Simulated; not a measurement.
Results of a calculation; reference values are marked as such.
Species: neutral oganesson. Configuration: [Rn] 5f14 6d10 7s2 7p6 (a chosen configuration; the ground configuration is not known). Code: a radial shooting solver on a logarithmic mesh with Libxc functionals. Model: non-relativistic Kohn-Sham, exchange-only LDA, spin-polarised, spherical densities, point nucleus; relativity is left out, which matters for an element this heavy.

X-ray form factor f0, the Fourier transform of the density (f0(0) = 118):

| sin(theta)/lambda (1/angstrom) | f0 (electrons) |
|---|---|
| 0.05 | 116.085 |
| 0.1 | 111.278 |
| 0.15 | 105.365 |
| 0.2 | 99.532 |
| 0.25 | 94.135 |
| 0.3 | 89.128 |
| 0.4 | 79.957 |
| 0.5 | 71.872 |
| 0.6 | 64.997 |
| 0.8 | 54.296 |
| 1 | 46.152 |
| 1.25 | 38.429 |
| 1.5 | 32.954 |
| 2 | 25.351 |

The run behind this took 0.74 s on one thread (processor not recorded).
